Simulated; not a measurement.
All-electron atom: Np64+ in [Ar] 3d10 4s1 (the NIST ground configuration). All-electron calculation, Dirac Kohn-Sham, relativistic LDA (MacDonald-Vosko exchange, VWN5 correlation), spin-unpolarised, spherical densities, finite nucleus; Fermi nuclear charge, rms radius 5.7436 fm. Program: a radial shooting solver on a logarithmic mesh with Libxc functionals.

Unscreened Slater integrals over Kohn-Sham orbitals (eV). Large and small components are both included.

integral          value
F0(4s1/2,4s1/2)  87.133
F0(4s1/2,3d5/2)  108.34
G2(4s1/2,3d5/2)  10.846
F0(4s1/2,3d3/2)  109.18
G2(4s1/2,3d3/2)  10.630
F0(4s1/2,3p3/2)  106.09
G1(4s1/2,3p3/2)  11.409
F0(3d5/2,3d5/2)  183.49
F2(3d5/2,3d5/2)  94.581
F4(3d5/2,3d5/2)  61.113
F0(3d5/2,3d3/2)  186.93
F2(3d5/2,3d3/2)  95.589
G2(3d5/2,3d3/2)  92.617
G4(3d5/2,3d3/2)  59.799
F0(3d5/2,3p3/2)  170.23
F2(3d5/2,3p3/2)  81.118
G1(3d5/2,3p3/2)  85.066
G3(3d5/2,3p3/2)  57.153
F0(3d3/2,3d3/2)  190.66
F2(3d3/2,3d3/2)  96.936
F0(3d3/2,3p3/2)  172.94
F2(3d3/2,3p3/2)  80.665
G1(3d3/2,3p3/2)  82.421
G3(3d3/2,3p3/2)  55.346
F0(3p3/2,3p3/2)  162.67
F2(3p3/2,3p3/2)  80.501

Time and hardware: the run behind this took 0.07 s of wall time on one thread (processor not recorded).
